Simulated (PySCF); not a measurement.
Compound: C₄H₅O₂P.
Numbering: `[O:1]=[P@@H:2]1[CH:3]=[CH:4][CH:5]=[C:6]1[OH:7]` (hydrogens: H8 on P2; H9 on C3; H10 on C4; H11 on C5; H12 on O7)

Theory: PBE0/cc-pVDZ geometry optimisation, gas phase in PySCF 2.14.0.

Problem. List the bond lengths, angles and torsions at this level.

Solution. 
| bond | length (Å) | order |
| --- | --- | --- |
| O1=P2 | 1.512 | double |
| P2–C3 | 1.802 | single |
| C3=C4 | 1.351 | double |
| C4–C5 | 1.470 | single |
| C5=C6 | 1.348 | double |
| C6–O7 | 1.338 | single |
| P2–C6 | 1.840 | single |
| P2–H8 | 1.437 | single |
| C3–H9 | 1.088 | single |
| C4–H10 | 1.094 | single |
| C5–H11 | 1.090 | single |
| O7–H12 | 0.971 | single |

Orders are formal, as drawn. A selection of angles:
| angle | degrees |
| --- | --- |
| O1–P2–C3 | 126.8 |
| O1–P2–C6 | 115.8 |
| O1–P2–H8 | 114.7 |
| C3–P2–C6 | 92.2 |
| C3–P2–H8 | 101.5 |
| C6–P2–H8 | 101.1 |
| P2–C3–C4 | 107.3 |
| P2–C3–H9 | 126.3 |
| C4–C3–H9 | 126.0 |
| C3–C4–C5 | 118.1 |
| C3–C4–H10 | 122.2 |
| C5–C4–H10 | 119.7 |
| C4–C5–C6 | 112.5 |
| C4–C5–H11 | 122.6 |
| C6–C5–H11 | 124.9 |
| C5–C6–O7 | 128.2 |
| P2–C6–C5 | 109.5 |
| P2–C6–O7 | 122.4 |
| C6–O7–H12 | 107.6 |

Torsions: O1–P2–C3–C4 -131° (anticlinal); P2–C3–C4–C5 6° (synperiplanar); C3–C4–C5–C6 -2° (synperiplanar); C4–C5–C6–O7 177° (antiperiplanar); O1–P2–C6–C5 139° (anticlinal); H12–O7–C6–C5 -165° (antiperiplanar).

Of the pairs four or more bonds apart, O1···H12 is among the closest relative to their van der Waals radii: 2.82 Å, 104 % of the sum of Bondi's values. P2 (phosphoryl phosphorus) has angles from 92.2° to 126.8°. The 5-membered ring P2–C3–C4–C5–C6 has internal angles of 92.2° to 118.1°; it is slightly puckered (a soft mode that the optimisation may not have finished), 0.03 Å rms from its mean plane, widest ring torsion 6°. The C–C distances run from 1.348 Å (C5=C6, drawn double) to 1.470 Å (C4–C5, drawn single), a spread of 0.122 Å. The C–P distances run from 1.802 Å (P2–C3, drawn single) to 1.840 Å (P2–C6, drawn single), a spread of 0.038 Å.

Point group: C1 (no symmetry element, even within 0.4 Å). Not checked by PBE0/cc-pVDZ frequencies. One conformer, not necessarily the lowest (C5–C6–O7–H -165°).

The PBE0/cc-pVDZ geometry optimisation behind this (12 atoms in its input) took 28 s of wall time on one thread of Intel Xeon 6975P-C, with a peak memory of 0.59 GiB. The host was shared, so the time is rough.
